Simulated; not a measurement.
Results of a calculation; reference values are marked as such.
Species: Fl. Configuration: [Rn] 5f14 6d10 7s2 7p2 (a chosen configuration; the ground configuration is not known).

Level of theory: Dirac Kohn-Sham, LDA (Slater exchange, Perdew-Wang correlation), spin-unpolarised, spherical densities, finite nucleus; open shells fill j = l - 1/2 first; Fermi nuclear charge, rms radius 6.1 fm (estimated from 0.836 A^(1/3) + 0.57 fm) (a radial shooting solver on a logarithmic mesh with Libxc functionals).

Energy parts (eV):
total: -1353008.34
kinetic: 1971251.10
electron-nucleus: -3784616.15
Hartree: 479550.82
exchange-correlation: -19194.10

Orbitals (lengths in bohr, moments of r in powers of bohr; <r^-3> diverges for s and p1/2):
orbital  occ.  eigenvalue (eV)  <r^-3>
1s1/2       2        -200774.3       -
2s1/2       2        -41153.51       -
2p1/2       2        -40213.55       -
2p3/2       4        -28213.87   79410
3s1/2       2        -11070.28       -
3p1/2       2        -10585.55       -
3p3/2       4        -7675.883   21770
3d3/2       4        -6890.139    3953
3d5/2       6        -6404.409    2585
4s1/2       2        -3187.574       -
4p1/2       2        -2944.903       -
4p3/2       4        -2110.959    6433
4d3/2       4        -1727.546    1148
4d5/2       6        -1595.579   722.0
4f5/2       6        -1092.696   197.7
4f7/2       8        -1053.629   178.3
5s1/2       2        -840.7322       -
5p1/2       2        -730.2309       -
5p3/2       4        -487.3290    1866
5d3/2       4        -325.0059   302.6
5d5/2       6        -291.0871   186.1
6s1/2       2        -158.4135       -
6p1/2       2        -117.3695       -
5f5/2       6         -98.5027   38.65
5f7/2       8         -91.1158   34.24
6p3/2       4         -64.5477   379.5
6d3/2       4         -17.2831   40.26
7s1/2       2         -13.4199       -
6d5/2       6         -12.9833   22.73
7p1/2       2          -5.1785       -
7p3/2       0          -1.5718   18.87

The highest occupied level is 7p1/2 at -5.179 eV. The electron density at the nucleus is 4.175e+07 e/bohr^3.

Timing: the run behind this took 0.26 s (wall time) on one thread (processor not recorded).
